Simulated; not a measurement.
Reaction (ligand exchange at the Si–N bond): `BN(C)[SiH2]N` + H–F → `BN(C)[SiH2]F` + NH₃

Computed with an electronic-structure code on PBE0-D4/def2-TZVP structures; ΔE is electronic, products minus reactants. CCSD(T)/CBS is the MP2 limit (def2-TZVPP, def2-QZVPP) plus CCSD(T) − MP2 in def2-TZVPP, frozen cores. This one scheme is used for every species. Functionals use def2-TZVPP. B3LYP here is the variant with VWN-RPA as its local correlation; programs differ in this. One conformer a species, not always the lowest.

```csv
level,ΔE (kJ/mol),difference from CCSD(T)/CBS
PBE-D4,-83.6,5.8
B3LYP-D4,-91.3,-1.9
ωB97M-V,-90.5,-1.1
PBE,-87.9,1.5
HF/def2-TZVPP,-106.5,-17.1
SCS-MP2/def2-TZVPP,-92.0,-2.6
CCSD(T)/def2-TZVPP,-88.9,0.5
SCS-MP2/def2-QZVPP,-92.8,-3.4
HF/CBS(def2),-108.5,-19.1
MP2/CBS(def2),-87.4,2.0
CCSD(T)/CBS,-89.4,0
```

Largest T1 diagnostic among the species: 0.012.

In def2-TZVPP, CCSD(T) changes the Hartree–Fock value by +17.6 kJ/mol (the triples alone add +2.4 kJ/mol) and MP2 changes it by +19.6 kJ/mol. The D4 term adds +6.7 kJ/mol with B3LYP and +3.7 kJ/mol with PBE0; it sums over pairs of atoms, weighted by their polarisabilities, and B3LYP, whose exchange is more repulsive, gets the larger term.

CCSD(T)/CBS has its own doubt, a few kJ/mol and more with outer-core shells, so smaller differences from it don't rank the levels.

Wall-clock times of runs on species here (2 to 14 atoms): B97M-V/def2-TZVPP single point (2 runs), 0.45 to 1.2 s each on 2 threads; CCSD(T)/def2-TZVPP single point (4 runs), 0.25 s to 3.9 min each on 2 to 4 threads. They ran on various AMD EPYC and Arm Neoverse processors (where recorded). Some hosts were shared, so the times are rough. The program was a development build.
